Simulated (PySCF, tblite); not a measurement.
Isomers of C8H15P, one GFN2-xTB conformer each. Single-point energies are computed at PBE0/pcSseg-1 (PySCF, gas phase, no added dispersion term), electronic only.

Problem. Rank them by PBE0/pcSseg-1 energy, lowest first (kJ/mol).
A. `[CH2:1]=[CH:2][CH:3]1[CH2:4][P:5]([CH2:6][CH2:7][CH3:8])[CH2:9]1` with C1–C2–C3–C4 124°, C4–P5–C6–C7 -165°, P5–C6–C7–C8 -179°, C2–C3–C4–P5 134°, C3–C4–P5–C6 86°, C4–P5–C9–C3 11°, C2–C3–C9–P5 -134°
B. `[CH2:1]=[CH:2][CH2:3][P:4]([CH:5]=[CH2:6])[CH:7]([CH3:8])[CH3:9]` with C1–C2–C3–P4 -112°, C2–C3–P4–C5 65°, C3–P4–C5–C6 -138°, C3–P4–C7–C8 -168°
C. `[CH3:1][CH:2]([CH3:3])/[CH:4]=[P:5]\[CH:6]1[CH2:7][CH2:8][CH2:9]1` with C1–C2–C4–P5 119°, C4–P5–C6–C7 -177°, P5–C6–C7–C8 129°, C6–C7–C8–C9 -9°, C7–C8–C9–C6 9°, P5–C6–C9–C8 -127°
D. `[CH:1]#[C:2][CH2:3][P:4](=[CH2:5])([CH2:6][CH3:7])[CH2:8][CH3:9]` with C2–C3–P4–C5 -148°, C3–P4–C6–C7 -69°, C3–P4–C8–C9 -59°
E. `[CH:1]#[C:2][P@@:3]([CH3:4])(=[CH:5][CH3:6])[CH:7]([CH3:8])[CH3:9]` with C1–C2–P3–C4 -122°, C2–P3–C7–C8 169°
F. `[CH:1]#[C:2][P:3]([CH2:4][CH2:5][CH3:6])[CH:7]([CH3:8])[CH3:9]` with C2–P3–C4–C5 69°, P3–C4–C5–C6 179°, C2–P3–C7–C8 171°

Solution. A (0.0), B (29.5), C (33.0), F (64.0), D (224.7), E (226.8).

As drawn, the lowest has a four-membered ring and a C=C bond outside aromatic rings, which the highest lacks; the highest has a C≡C bond, which the lowest lacks. Neighbours about 10 kJ/mol apart or less (C=CCP(C=C)C(C)C and CC(C)/C=P\C1CCC1; C#CCP(=C)(CC)CC and C#C[P@@](C)(=CC)C(C)C) can change places with a better method, another conformer or zero-point energy. GFN2-xTB itself gives, in the same order: 0.0, 75.3, 7.1, 79.1, 226.3, 228.7. Both levels put the same isomer lowest; measured from each level's own lowest isomer, the values differ by up to 45.8 kJ/mol (C=CCP(C=C)C(C)C: 75.3 against 29.5).

Problem. Which frontier levels, dipoles and rotational constants go with these structures?

Solution. 
```tsv
SMILES	HOMO (eV, PBE0/pcSseg-1)	LUMO (eV)	dipole (D)	A, B, C (MHz)
C=CC1CP(CCC)C1	-6.39	0.03	1.23	2993, 616.4, 572.7
C=CCP(C=C)C(C)C	-6.69	-0.12	1.09	1898, 956.2, 701.9
CC(C)/C=P\C1CCC1	-6.82	-1.21	1.83	2364, 762.6, 676.5
C#CP(CCC)C(C)C	-6.68	0.18	1.33	1859, 866.6, 643.8
C#CCP(=C)(CC)CC	-5.17	0.70	3.08	1418, 1233, 962.5
C#C[P@@](C)(=CC)C(C)C	-5.00	-0.16	2.14	1331, 1301, 943.0
```

Problem. What happens when harmonic zero-point energies from GFN2-xTB frequencies are added?

Solution. 
```json
{"SMILES": "C=CC1CP(CCC)C1", "ZPE (kJ/mol)": "544.8", "electronic (kJ/mol)": "0.0", "with ZPE (kJ/mol)": "0.0"}
{"SMILES": "C=CCP(C=C)C(C)C", "ZPE (kJ/mol)": "534.8", "electronic (kJ/mol)": "29.5", "with ZPE (kJ/mol)": "19.5"}
{"SMILES": "CC(C)/C=P\\C1CCC1", "ZPE (kJ/mol)": "550.5", "electronic (kJ/mol)": "33.0", "with ZPE (kJ/mol)": "38.7"}
{"SMILES": "C#CP(CCC)C(C)C", "ZPE (kJ/mol)": "538.5", "electronic (kJ/mol)": "64.0", "with ZPE (kJ/mol)": "57.6"}
{"SMILES": "C#CCP(=C)(CC)CC", "ZPE (kJ/mol)": "524.7", "electronic (kJ/mol)": "224.7", "with ZPE (kJ/mol)": "204.6"}
{"SMILES": "C#C[P@@](C)(=CC)C(C)C", "ZPE (kJ/mol)": "526.6", "electronic (kJ/mol)": "226.8", "with ZPE (kJ/mol)": "208.6"}
```

The zero-point energies span 25.8 kJ/mol. The order is unchanged.

Problem. As an exercise, what shares would exp(−E/RT) give at 2000 K from these electronic energies alone (no entropy, no degeneracies)?

Solution. RT = 16.629 kJ/mol: C=CC1CP(CCC)C1 75.3 %, C=CCP(C=C)C(C)C 12.8 %, CC(C)/C=P\C1CCC1 10.3 %, C#CP(CCC)C(C)C 1.6 %, C#CCP(=C)(CC)CC under 0.1 %, C#C[P@@](C)(=CC)C(C)C under 0.1 %.

Wall-clock times with 24 atoms in the input, where recorded: PBE0/pcSseg-1 NMR shielding in PySCF (6 runs), 60 s to 2.5 min each. They ran on one thread of Arm Neoverse N1 or Intel Xeon Platinum 8488C (where recorded). Some hosts were shared, so the times are rough.
